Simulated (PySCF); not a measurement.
Ligand exchange on a metal centre used in film growth or etching (Y CH3-Br). Gas-phase values, no solvent. One relaxed conformer stands for each flexible species; it need not be the lowest.

The dipole moment from two functionals at the same geometries (PBE-D3(BJ)/def2-SVP), both in PySCF: PBE-D3(BJ)/def2-TZVP and TPSSh-D3(BJ)/def2-TZVP. 

```json
[
 {"species": "0 of 3 CH3 replaced by Br ([Y(CH3)3])", "PBE-D3(BJ)/def2-TZVP (D)": "4.41"},
 {"species": "2 of 3 CH3 replaced by Br", "PBE-D3(BJ)/def2-TZVP (D)": "3.03"},
 {"species": "3 of 3 CH3 replaced by Br", "PBE-D3(BJ)/def2-TZVP (D)": "0.00"}
]
```

Problem. What does TPSSh-D3(BJ)/def2-TZVP give for each?

Solution. 
- 0 of 3 CH3 replaced by Br ([Y(CH3)3]): 4.85
- 2 of 3 CH3 replaced by Br: 3.16
- 3 of 3 CH3 replaced by Br: 0.00
Over these rows, drawn at random from the members with no instability flagged (it was tested for open shells, ions and some series alone), PBE minus TPSSh-D3(BJ): mean -0.19 D, from -0.44 D to 0.00 D.
